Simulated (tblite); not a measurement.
Computed with GFN2-xTB (tblite): harmonic, unscaled wavenumbers at the GFN2-xTB geometry, gas phase. Errors from tens to a few hundred cm⁻¹ against measured bands are possible. Modes of hydrogen on silicon can be 10 to 20 % off. One conformer each. Thermal functions are those of the rigid rotor and harmonic oscillator, without mixing of conformers.

Task: Order these by their heat capacity Cp at 298.15 K, highest first (J/(mol K)).
A. `c1cc(P2CC2)ccn1`
B. `C(#N)[C@H]1[C@H](Cl)COC1`
C. `[SiH3][SiH2]N1CCCC1`
D. `c1pc(C)c(C=C)nc1`
E. `C[Si](C)(C)Oc1ccoc1`
F. `FCC(F)(F)C(F)(F)F`
G. `C=C[P@@](C)(=[Se])C(F)=C(F)F`

Result: E (197.7), G (188.4), C (162.3), D (148.2), A (140.0), F (133.8), B (119.5).

```json
{"SMILES": "C[Si](C)(C)Oc1ccoc1", "atoms": "22", "mass (u)": "156.06", "symmetry number": "1", "modes under 300 cm⁻¹": "11", "ZPE (kJ/mol)": "456.0", "S translation (J/(mol K))": "171.8", "S rotation": "126.7", "S vibration": "186.6", "S": "485.1", "Cp": "197.7"}
{"SMILES": "C=C[P@@](C)(=[Se])C(F)=C(F)F", "atoms": "16", "mass (u)": "233.93", "symmetry number": "1", "modes under 300 cm⁻¹": "11", "ZPE (kJ/mol)": "256.9", "S translation (J/(mol K))": "176.9", "S rotation": "131.1", "S vibration": "176.8", "S": "484.8", "Cp": "188.4"}
{"SMILES": "[SiH3][SiH2]N1CCCC1", "atoms": "20", "mass (u)": "131.06", "symmetry number": "1", "modes under 300 cm⁻¹": "6", "ZPE (kJ/mol)": "413.9", "S translation (J/(mol K))": "169.7", "S rotation": "121.2", "S vibration": "126.6", "S": "417.5", "Cp": "162.3"}
{"SMILES": "C=Cc1nccpc1C", "atoms": "17", "mass (u)": "137.04", "symmetry number": "1", "modes under 300 cm⁻¹": "5", "ZPE (kJ/mol)": "338.9", "S translation (J/(mol K))": "170.2", "S rotation": "122.5", "S vibration": "104.0", "S": "396.7", "Cp": "148.2"}
{"SMILES": "c1cc(P2CC2)ccn1", "atoms": "17", "mass (u)": "137.04", "symmetry number": "1", "modes under 300 cm⁻¹": "5", "ZPE (kJ/mol)": "340.9", "S translation (J/(mol K))": "170.2", "S rotation": "122.0", "S vibration": "88.4", "S": "380.6", "Cp": "140.0"}
{"SMILES": "FCC(F)(F)C(F)(F)F", "atoms": "11", "mass (u)": "152.01", "symmetry number": "1", "modes under 300 cm⁻¹": "5", "ZPE (kJ/mol)": "140.6", "S translation (J/(mol K))": "171.5", "S rotation": "120.3", "S vibration": "101.2", "S": "393.0", "Cp": "133.8"}
{"SMILES": "N#C[C@@H]1COC[C@H]1Cl", "atoms": "14", "mass (u)": "131.01", "symmetry number": "1", "modes under 300 cm⁻¹": "5", "ZPE (kJ/mol)": "270.5", "S translation (J/(mol K))": "169.7", "S rotation": "121.1", "S vibration": "79.3", "S": "370.0", "Cp": "119.5"}
```

Entropies and Cp are for 298.15 K and 1 bar.

Time and hardware: of two of the runs behind this (GFN2-xTB harmonic vibrations; inputs of 14 to 16 atoms), the shorter took 0.43 s of wall time and the longer 0.59 s, on one thread of Arm Neoverse V1 or Arm Neoverse V2. The hosts were shared, so the times are rough.
